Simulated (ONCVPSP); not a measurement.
# Ho (Z = 67): ONCV pseudisation with PBE, scalar-relativistic reference atom.

| Property | Result |
| --- | --- |
| Element | Ho |
| Generator | ONCVPSP 4.0.1 |
| Type | optimised norm-conserving Vanderbilt (ONCV) |
| Functional | PBE |
| Relativity | scalar-relativistic |
| Frozen core | [Kr] |
| Valence charge | 31 |
| Reference configuration | 4d10 4f11 5s2 5p6 6s2 |
| Partial waves | 5s+6s: rc 2.00 bohr, ncon 3, nbas 8, qcut 5.8 1/bohr, 3 projectors, debl 1.4 Ha; 5p: rc 1.60 bohr, ncon 4, nbas 8, qcut 6.1 1/bohr, 1 projector; 4d: rc 0.75 bohr, ncon 5, nbas 10, qcut 17.7 1/bohr, 2 projectors, debl 2.6 Ha; 4f: rc 1.25 bohr, ncon 5, nbas 10, qcut 16.1 1/bohr, 2 projectors, debl 2.4 Ha |
| Local potential | polynomial inside 0.65 bohr (lpopt 1, dvloc0 2 Ha) |
| Core correction | polynomial model core, fcfact 0.45 |

In the d channel the program set the typed energies aside and used -5.849, 0.250 Ha.

All-electron outer shells of the reference configuration (PBE, scalar-relativistic, ld1.x):

```csv
shell,level (eV),outermost node (bohr),outermost maximum (bohr)
4d,-159.15,0.25,0.53
5s,-50.38,0.61,1.14
5p,-25.87,0.66,1.29
6s,-3.79,1.55,3.43
4f,-3.14,–,0.53
```

What the tests gave:

```json
{
  "Cutoffs needed": "124 Ha and 141 Ha (the cutoffs (Ha) at which the residual kinetic energy of the hardest occupied pseudo-wave falls to 1 and 0.1 mHa per electron)",
  "Ghost test": "ghosts flagged at negative energy: s at -320.5 eV, p at -201.6 eV; no localised positive-energy state flagged; a true bound ghost makes a file unfit for plane-wave use",
  "Configuration tests": "tests left out (the all-electron energies of this program are off by 10 to 40 meV for near-neutral 4f atoms)",
  "rms error of d²Exc/dni dnj": "4.13 mHa without and 1.57 mHa with the model core"
}
```

Generation and tests took about 6.5 s on one core of a shared server CPU.
